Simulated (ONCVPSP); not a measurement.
Pseudopotential generation for Zr: ONCV, PBE, scalar-relativistic.

The input file (ONCVPSP 4.0.1):

```
# ATOM AND REFERENCE CONFIGURATION
# atsym  z   nc   nv     iexc    psfile
  Zr 40.00    7    4        4      upf
#
#   n    l    f
    1    0    2.00
    2    0    2.00
    2    1    6.00
    3    0    2.00
    3    1    6.00
    3    2   10.00
    4    0    2.00
    4    1    6.00
    4    2    2.00
    5    0    1.75
    5    1    0.25
#
# PSEUDOPOTENTIAL AND OPTIMIZATION
# lmax
    2
#
#   l,   rc,      ep,       ncon, nbas, qcut
    0    2.45    0.00    5    8    2.70
    1    2.35    0.00    4    8    7.50
    2    3.00    0.00    5   10    5.30
#
# LOCAL POTENTIAL
# lloc, lpopt,  rc(5),   dvloc0
    4    5    2.00    2.00
#
# VANDERBILT-KLEINMAN-BYLANDER PROJECTORs
# l, nproj, debl
    0    2    2.80
    1    3    2.80
    2    3    3.80
#
# MODEL CORE CHARGE
# icmod, fcfact, rcfact
    3    4.25    1.55
#
# LOG DERIVATIVE ANALYSIS
# epsh1, epsh2, depsh
   -3.00    5.00    0.02
#
# OUTPUT GRID
# rlmax, drl
    6.00    0.01
#
# TEST CONFIGURATIONS
# ncnf
    4
# nvcnf
#   n    l    f
    4
    4    1    6.00
    4    2    2.00
    5    0    2.00
    5    1    0.00
#
    4
    4    1    6.00
    4    2    2.00
    5    0    1.00
    5    1    0.00
#
    4
    4    1    6.00
    4    2    2.00
    5    0    0.00
    5    1    0.00
#
    4
    4    1    6.00
    4    2    2.00
    5    0    1.50
    5    1    0.00
#
```

Command:

```bash
oncvpsp.x < Zr.dat > Zr.out
```

Output (shortened: citation, most of the input echo, consistency checks and plot data are left out):

```
ONCVPSP  (Optimized Norm-Conservinng Vanderbilt PSeudopotential)
scalar-relativistic version 4.0.1

#   n    l    f        energy (Ha)
    1    0    2.00    -6.5507373E+02
    2    0    2.00    -9.0776781E+01
    2    1    6.00    -8.0950406E+01
    3    0    2.00    -1.4886796E+01
    3    1    6.00    -1.1685452E+01
    3    2   10.00    -6.4321085E+00
    4    0    2.00    -2.0147994E+00
    4    1    6.00    -1.2046941E+00
    4    2    2.00    -1.4238157E-01
    5    0    1.75    -1.7019694E-01
    5    1    0.25    -5.9759646E-02

Reference configufation results
  iterations    25
  all-electron total energy (Ha)   -3.59850354D+03

Begin loop to  construct optimized pseudo wave functions
and semi-local pseudopoentials for all angular momenta

   Wellstate for l =  0  n =  7
     eigenvalue =   2.6298
     asymptotic potential =   3.1298
     half-point radius =  4.0693

Calculating optimized projector #   1

 for l=   0

    Fraction of norm inside rc  0.153116
    Optimizing pswf for qcut=   2.70 a_B^-1,  ecut=   3.65 Ha

optimize: ERROR ps0norm > uunorm, code will stop
```

The run stopped because the continuity conditions at rc already need more norm inside rc than the all-electron wave has, so norm conservation cannot be met.

The run took about 0.31 s on one core of a shared server CPU.
